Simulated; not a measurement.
C7H10 can be A, `C=C1CCCC1=C`, or B, `C/C=C1\C=CCC1`.

Computed with an electronic-structure code on PBE0-D4/def2-TZVP structures; ΔE is electronic, products minus reactants. CCSD(T)/CBS adds triple-zeta CCSD(T) − MP2 to the extrapolated MP2 energy (def2 sets, frozen cores). DFT in def2-TZVPP.

Which isomer does CCSD(T)/CBS put lower? Give the gap. (Estimate.)

The calculation gave: B, by 12.8 kJ/mol.

Give E(B) − E(A) in kJ/mol with PBE0-D4, CCSD/def2-TZVPP, MP2/def2-TZVPP, HF/def2-TZVPP, r2SCAN-D4, CCSD(T)/def2-SVP, LDA (SPW92). (An estimate is asked.)

Computed: PBE0-D4 -17.7, CCSD/def2-TZVPP -11.7, MP2/def2-TZVPP -13.5, HF/def2-TZVPP -15.7, r2SCAN-D4 -17.2, CCSD(T)/def2-SVP -10.1, LDA (SPW92) -20.1. None reverses the order clearly.

Largest T1 diagnostic: 0.011.

The D4 term adds +3.4 kJ/mol with B3LYP and +1.8 kJ/mol with PBE0; it sums over pairs of atoms, weighted by their polarisabilities, and B3LYP, whose exchange is more repulsive, gets the larger term. Leaving LDA and LC-ωPBE aside and taking each functional with its dispersion term where it has one, the values, not all of them listed here, spread over 6.9 kJ/mol, from PBE-D4 to ωB97M-V.

B3LYP here is the variant with VWN-RPA as its local correlation; programs differ in this.

Wall times of runs on species here (17 atoms): PBE0-D4/def2-TZVPP single point (2 runs), 1.8 to 6 s each; PBE0-D4/def2-TZVP relaxation (2 runs), 11 to 45 s each. They ran on one NVIDIA H100 GPU, with 2 threads of AMD EPYC 7R13. The hosts and some GPUs were shared, so the times are rough. The program was a development build.
